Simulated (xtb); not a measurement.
Cl5Ta, charge -1, doublet, at a GFN2-xTB geometry (such geometries of metal compounds can be far from the true shape) (the multiplicity is a formal guess).

Here is a job for xtb.
```
$ xtb mol.xyz --gfn 2 --chrg -1 --uhf 1 --json

# file mol.xyz
6

Ta     0.05144744     0.04207757    -0.03644656
Cl     1.73907412    -0.59013818     1.59068050
Cl    -1.61972561     0.68775034    -1.67522975
Cl     0.07586183     2.18513661     0.77698286
Cl     1.13346920    -1.19605508    -1.63370108
Cl    -1.54960089    -1.26737972     1.09777330
```

### Question
What partial charges in atom order does xtb with GFN2-xTB give?

### Answer
Ta1 0.87, Cl2 -0.45, Cl3 -0.45, Cl4 -0.32, Cl5 -0.32, Cl6 -0.31

### Question
Predict the total energy from GFN2-xTB.

### Answer
-25.2756 Eh
